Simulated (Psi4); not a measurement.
FGe, charge +1, singlet, at a GFN2-xTB geometry (a state made from the parent by changing its charge). Base run: R2SCAN/STO-3G (Psi4).

Geometry (Å):
```xyz
2

F      0.0000     0.0000    -1.3297
Ge     0.0000     0.0000     0.3740
```
Charge +1, spin multiplicity 1.
All else is at Psi4's defaults (density fitting).
Base energy -2151.23741 Eh.

Each row names what was changed in the base input (with any setting that the change needs).

```csv
change,ΔE vs base (kcal/mol),<S^2>,SCF cycles
base,0.000,0.000,16
charge = 2; multiplicity = 4,545.3,3.751,15
charge = 0; multiplicity = 2,-101.5,0.774,17
charge = 2; multiplicity = 2,419.6,0.757,16
charge = 1; multiplicity = 3,84.9,2.004,17
reference = unrestricted,0.000,0.000,16
charge = 1; multiplicity = 5,195.0,6.000,16
charge = 3; multiplicity = 1,1097.2,0.000,11
```

Open shells are given as the SCF converged; they aren't shown to be the lowest states, and a large step between rows can be another state.

All states are at the same geometry, so the differences are vertical. Another spin state of an ion may lie lower. Anions depend strongly on diffuse functions, and one that lies above the neutral species isn't bound at this level. A row whose <S^2> is well above S(S+1) is a mixture of spin states.
